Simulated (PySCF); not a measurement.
Compound: C3H2F3O (doublet state).
Structure used (GFN2-xTB), in Å, numbered top down from 1:
```xyz
9
C3H2F3O angstrom
C     -1.6347   -0.0855    0.3563
C     -0.7788   -0.9346   -0.1183
O      0.4305   -0.9207   -0.7139
C      1.2773    0.0676   -0.4182
F      2.4323   -0.1437   -1.0301
F      1.5275    0.1789    0.8922
F      0.8345    1.2737   -0.8076
H     -1.5434    0.9966    0.2536
H     -2.5316   -0.4263    0.8426
```

The hyperfine couplings belong to this conformer and change with its torsions.

Identity: `C=[C]OC(F)(F)F` [radical].

Theory: PySCF 2.14.0, UKS B3LYP, pcH-1 on C F H O, non-relativistic, mean-field spin-orbit, GIAO. One conformer (not necessarily the lowest) at the GFN2-xTB geometry, without solvent, vibrations or thermal averaging. Couplings are sensitive to structure, and on GFN2-xTB geometries they can be far from those on DFT ones. No stability test was run, so a lower SCF solution isn't excluded.

Problem. Give the principal g shifts and their parts.

Solution. 
```
                    Δg (ppm)     1     2     3
relativistic mass correction  -191  -191  -191
            gauge correction    29    25   -36
   orbital Zeeman/spin–orbit  -567   -33   907
                       total  -729  -198   680
```

So g = 2.00159, 2.00212, 2.00300 and g_iso = 2.00224; the tensor is rhombic: the two nearest values differ by 38 % of g3 − g1. Axes: g1 points within 11° of the C2–O3 bond and g2 points within 5° of the C1–H8 bond.

Problem. What effective moment and Curie constant follow for a powder?

Solution. With the mean of g² = 4.0090 and S(S+1) = 0.75: μ_eff = √(⟨g²⟩S(S+1)) = 1.734 μB and χT = 0.12505·⟨g²⟩·S(S+1) = 0.376 cm³ K/mol (cgs; spin-Hamiltonian part alone).

Problem. How much does each term add to the isotropic shift?

Solution. The mass correction -191, the orbital-Zeeman/spin–orbit term 102 and the gauge correction 6 ppm, for a total of -82 ppm. The mass correction is the largest in size. The mass correction is the same along every axis, so the anisotropy comes from the other two: their spans along these axes are 66 (gauge) and 1474 ppm (orbital Zeeman/spin–orbit).

Problem. In a frozen sample, at which fields do the three g values resonate at 9.5, 34, 94 and 263 GHz (hyperfine left aside), and which band first spreads them over more than twice a line width of 0.3 mT?

Solution. 
```json
{"band": "X", "GHz": "9.5", "B(g3) mT": "338.87", "B(g2) mT": "339.02", "B(g1) mT": "339.11", "spread mT": "0.24"}
{"band": "Q", "GHz": "34.0", "B(g3) mT": "1212.79", "B(g2) mT": "1213.32", "B(g1) mT": "1213.65", "spread mT": "0.85"}
{"band": "W", "GHz": "94.0", "B(g3) mT": "3353.02", "B(g2) mT": "3354.49", "B(g1) mT": "3355.38", "spread mT": "2.36"}
{"band": "J", "GHz": "263.0", "B(g3) mT": "9381.31", "B(g2) mT": "9385.42", "B(g1) mT": "9387.91", "spread mT": "6.60"}
```

The spread grows in proportion to the frequency. Q band is the first where it exceeds 0.6 mT.

The largest Mulliken spin populations are on C2 (+0.96), C1 (-0.13) and H8 (+0.08). C2 is the only atom above +0.15. The positive populations add up to 1.13 and the negative ones to -0.13, together 2S = 1.

The HOMO–LUMO gaps are 7.07 eV among the α and 4.93 eV among the β orbitals.

The run took 32 s (with the writing of density and orbital grids) on an Arm Neoverse V1 with one thread, no GPU (shared host), and the process peaked at 0.68 GiB of memory.
